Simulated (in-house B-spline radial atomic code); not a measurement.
# B97-1 excitations of the moscovium ion Mc³⁺

Method: B97-1. Computed with an all-electron radial atomic-structure program (B-spline basis): linear response of the closed shell [Rn] 5f14 6d10 7s2 with the functional's adiabatic kernel; scalar-relativistic (spin-free one-electron X2C), finite nucleus, no spin-orbit coupling, no double excitations, S, P, D and F terms only; shells from n = 5 respond. Only terms of natural parity with L up to 3 were computed.

The configuration is carried over from the isoelectronic series.

Spin-orbit coupling is strong here, so these LS terms don't match observed levels.

Command:
```bash
python run_td.py task.json out
```
Settings (radii: box in bohr, nucleus in fm):
```
Z                        115
electrons                112
configuration            [Rn] 5f14 6d10 7s2
hamiltonian              x2c
method                   b97_1
box_radius               23.08
rms_radius               6.10357
intervals                71
```

Time taken, with all properties: 7.6 s on 1 thread of Arm Neoverse N1 (shared host).

The lowest states, in the order of their Tamm-Dancoff energies; the method's threshold (minus the highest occupied level) is 43.94 eV. Labels give the largest channel, * marks a mixed state, and oscillator strengths are full-response dipole values. Semilocal kernels can invert the small singlet-triplet splittings of Rydberg terms. Energies in eV:

```json
{"state": "7s → 7p 3P", "full response": "16.290", "Tamm-Dancoff": "16.349", "oscillator strength": "-"}
{"state": "7s → 7p 1P", "full response": "17.969", "Tamm-Dancoff": "18.160", "oscillator strength": "1.09"}
{"state": "6d → 7p 3P", "full response": "21.021", "Tamm-Dancoff": "21.060", "oscillator strength": "-"}
{"state": "6d → 7p 3F", "full response": "21.174", "Tamm-Dancoff": "21.211", "oscillator strength": "-"}
{"state": "6d → 7p 1F", "full response": "21.643", "Tamm-Dancoff": "21.647", "oscillator strength": "-"}
{"state": "6d → 7p 1P", "full response": "22.826", "Tamm-Dancoff": "23.039", "oscillator strength": "1.73"}
{"state": "7s → 8s 3S", "full response": "26.824", "Tamm-Dancoff": "26.834", "oscillator strength": "-"}
{"state": "7s → 8s 1S", "full response": "27.347", "Tamm-Dancoff": "27.374", "oscillator strength": "-"}
{"state": "7s → 7d 3D", "full response": "28.967", "Tamm-Dancoff": "28.977", "oscillator strength": "-"}
{"state": "7s → 7d 1D", "full response": "29.056", "Tamm-Dancoff": "29.059", "oscillator strength": "-"}
{"state": "7s → 8p 3P", "full response": "?", "Tamm-Dancoff": "?", "oscillator strength": "-"}
{"state": "7s → 6f 3F", "full response": "31.51", "Tamm-Dancoff": "31.54", "oscillator strength": "-"}
{"state": "7s → 6f 1F", "full response": "?", "Tamm-Dancoff": "?", "oscillator strength": "-"}
{"state": "7s → 8p 1P", "full response": "31.98", "Tamm-Dancoff": "31.99", "oscillator strength": "0.00043"}
{"state": "6d → 8s 3D", "full response": "32.03", "Tamm-Dancoff": "32.03", "oscillator strength": "-"}
{"state": "6d → 8s 1D", "full response": "32.19", "Tamm-Dancoff": "32.20", "oscillator strength": "-"}
```

Q: Where does 7s → 8p 3P lie?

A: At 31.47 eV in full response, 31.48 eV in Tamm-Dancoff.

Q: Where does 7s → 6f 1F lie?

A: At 31.90 eV in full response, 31.91 eV in Tamm-Dancoff.

Q: How large is the singlet-triplet splitting of 7s → 7p (P terms) in Tamm-Dancoff?

A: 1.81 eV, from the unrounded values.

Q: What polarisabilities and dispersion coefficient does the method give?

A: Dipole 9.363 bohr³, quadrupole 23.39 bohr⁵, C6 78.52 hartree·bohr⁶ for two such species.
